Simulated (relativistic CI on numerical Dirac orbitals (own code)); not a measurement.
## Charge states of thorium

Method of calculation: Dirac-Coulomb-Breit CI, KLI orbitals optimised for each configuration, model QED (radiative potential, 1s self-energy scaled to tabulated hydrogen-like ionisation energies), valence Slater integrals scaled by 0.9 (own radial code, finite nucleus).

Each species is treated in one configuration, given outside its closed core. Radial values are for the open shell of highest l, unscaled and averaged over j; ζ includes the Breit term. Labels give the leading LS character, summed over repeated terms.

| Ion | Configuration | Its lowest level | LS weight (%) | ζ (cm⁻¹) | ⟨r⟩ (bohr) | ⟨r²⟩ (bohr²) | g_J | g√(J(J+1)) |
| --- | --- | --- | --- | --- | --- | --- | --- | --- |
| Th48+ | 4d6 | J = 4 (mixed) | 42 | 163100 | 0.3216 | 0.1184 | 1.226 | 5.48 |
| Th49+ | 4d5 | J = 5/2 (mixed) | 27 | 165400 | 0.3197 | 0.117 | 1.249 | 3.69 |
| Th50+ | 4d4 | 3P_0 | 61 | 167700 | 0.3178 | 0.1156 |  | 0.00 |
| Th51+ | 4d3 | J = 3/2 (mixed) | 41 | 170000 | 0.316 | 0.1143 | 0.745 | 1.44 |
| Th52+ | 4d2 | 3F_2 | 71 | 172300 | 0.3142 | 0.113 | 0.772 | 1.89 |
| Th53+ | 4d | 2D_3/2 | 100 | 174700 | 0.3124 | 0.1117 | 0.791 | 1.53 |
| Th54+ | 3d10 4s2 4p6 | 1S_0 | 100 |  |  |  |  | 0.00 |
| Th55+ | 3d10 4s2 4p5 | 2P°_3/2 | 100 | 1.451e+06 | 0.311 | 0.1099 | 1.326 | 2.57 |
| Th56+ | 3d10 4s2 4p4 | 3P_2 | 68 | 1.466e+06 | 0.3097 | 0.1089 | 1.332 | 3.26 |
| Th57+ | 3d10 4s2 4p3 | J = 3/2 (mixed) | 49 | 1.481e+06 | 0.3083 | 0.108 | 1.340 | 2.59 |
| Th58+ | 3d10 4s2 4p2 | 3P_0 | 68 | 1.496e+06 | 0.307 | 0.1071 |  | 0.00 |
| Th59+ | 3d10 4s2 4p | 2P°_1/2 | 100 | 1.512e+06 | 0.3057 | 0.1062 | 0.654 | 0.57 |
| Th60+ | 3d10 4s2 | 1S_0 | 100 |  |  |  |  | 0.00 |
| Th61+ | 3d10 4s | 2S_1/2 | 100 |  | 0.2933 | 0.09709 | 1.990 | 1.72 |
| Th62+ | 3d10 | 1S_0 | 100 |  |  |  |  | 0.00 |
| Th63+ | 3d9 | 2D_5/2 | 100 | 550000 | 0.1365 | 0.02161 | 1.183 | 3.50 |
| Th64+ | 3d8 | 3F_4 | 84 | 558300 | 0.1356 | 0.02133 | 1.192 | 5.33 |
| Th65+ | 3d7 | 4F_9/2 | 53 | 566700 | 0.1348 | 0.02106 | 1.197 | 5.95 |
| Th66+ | 3d6 | J = 4 (mixed) | 43 | 575300 | 0.134 | 0.02079 | 1.203 | 5.38 |
| Th67+ | 3d5 | J = 5/2 (mixed) | 28 | 583900 | 0.1332 | 0.02053 | 1.217 | 3.60 |
| Th68+ | 3d4 | 3P_0 | 62 | 592700 | 0.1324 | 0.02028 |  | 0.00 |
| Th69+ | 3d3 | J = 3/2 (mixed) | 43 | 601600 | 0.1316 | 0.02003 | 0.749 | 1.45 |
| Th70+ | 3d2 | 3F_2 | 70 | 610500 | 0.1308 | 0.01978 | 0.766 | 1.88 |
| Th71+ | 3d | 2D_3/2 | 100 | 619600 | 0.1301 | 0.01954 | 0.779 | 1.51 |

Run times: 24 timed runs behind this took 0.06 to 0.14 s of wall time each (median 0.08 s), on one thread (processor not recorded).
